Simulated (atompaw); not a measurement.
# LDA (PW92) PAW (atompaw) dataset for nitrogen, scalar-relativistic all-electron reference.

The input file (atompaw 4.2.0.5):

```
N 7
LDA-PW scalarrelativistic loggrid 1500 logderivrange -3 5 201
2 2 0 0 0 0
2 1 3
0 0 0
c
v
v
1
2.70 2.60 2.10 2.45
y
-0.95
n
y
1.5
n
custom rrkj gramschmidtortho besselshape
2 0 troulliermartins
2.70
2.70
2.70
2.70
PWSCFOUT
UPFDX 0.0125d0 UPFXMIN -7.d0 UPFZMESH 7.d0
END
```

Command:

```bash
atompaw < N.input > N.log
```

The program printed (summary file):

```
[... start of the log left out ...]
   2  1      3.0000000E+00 -5.3207616E-01

 Total energy
   Total                    :     -108.10914075250456
   Valence                  :      -26.76982547886114

 PAW parameters:
       lmax =            1
         rc =    2.7119106348297870
        irc =         1048
   rc_shape =    2.6122314867045842
    rc_vloc =    2.1022138343508052
    rc_core =    2.4603063905224754
   Vloc: Norm-conserving Troullier-Martins with l= 2;e=   0.0000E+00
   Projector type: RRKJ pseudization + Gram-Schmidt ortho.
   Bessel compensation charge shape zeroed at   2.6122E+00

 Number of basis functions     4
 No.   n  nodes  l      Energy         Cp coeff         Occ
  1    2    1    0   -0.1353927E+01  0.1000000E+01  0.2000000E+01
  2  999    2    0   -0.9500000E+00 -0.8821983E+00  0.0000000E+00
  3    2    0    1   -0.5320762E+00  0.1000000E+01  0.3000000E+01
  4  999    1    1    0.1500000E+01 -0.4758818E+00  0.0000000E+00

 Eigenvalues of overlap operator (in the basis of projectors):
    1       -1.08064824E+00
    2        1.30161329E+00
    3        2.19540928E+00
    4        3.78137638E+02

The overlap operator has at least one negative eigenvalue!
It might be not positive definite...
Program is stopping.
This probably means that your projectors are too similar
or that your PAW basis is incomplete.
Advice: try to change your input parameters (f.i. : reference energies).
```

The run stopped because the overlap operator built from these waves and projectors is not positive definite.

The run took about 2.3 s on one core of a shared server CPU.
